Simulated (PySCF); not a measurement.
**Ionising HAt**

RHF-CCSD(T); H def2-SVPD, At def2-SVPD with ECP60; scalar-relativistic core potentials (PySCF 2.14). Neutral (RHF): singlet (closed shell), Re = 1.706 Å, ωe = 2129 cm⁻¹, De = 2.96 eV.

HAt⁻ (UHF): doublet (σ ↑), Re = 2.536 Å, ωe = 459 cm⁻¹. The energies at the minima are -262.06307 hartree for HAt and -262.06802 for HAt⁻.

Work out the adiabatic electron affinity, without and with harmonic zero-point energies (1 hartree = 27.2114 eV, 1 eV = 8065.5 cm⁻¹), and the change of the bond length.

At CCSD(T): 0.00495 hartree = 0.135 eV between the minima; the zero-point term (2129.0 − 459.0)/2 cm⁻¹ = +0.104 eV makes it 0.238 eV. Re changes by +83.0 pm against the neutral. The electron enters a σ orbital, and the ion is left as a loose complex of an ion and an atom.

Correlated steps freeze 4 core orbitals. Correlated levels converge slowly with the basis: in double zeta they bind strong bonds too weakly, by up to about 1 eV, and carry superposition errors of some tenths. These are scalar-relativistic numbers at best; spin–orbit coupling would shift them, the dissociation energy most. Where the molecule has an RHF reference, its open-shell atoms are computed with UHF. States were picked by a PBE0 search and need not be the measured ground states.

Neutral and ion stand on different kinds of reference determinant, which adds to the error of the difference.
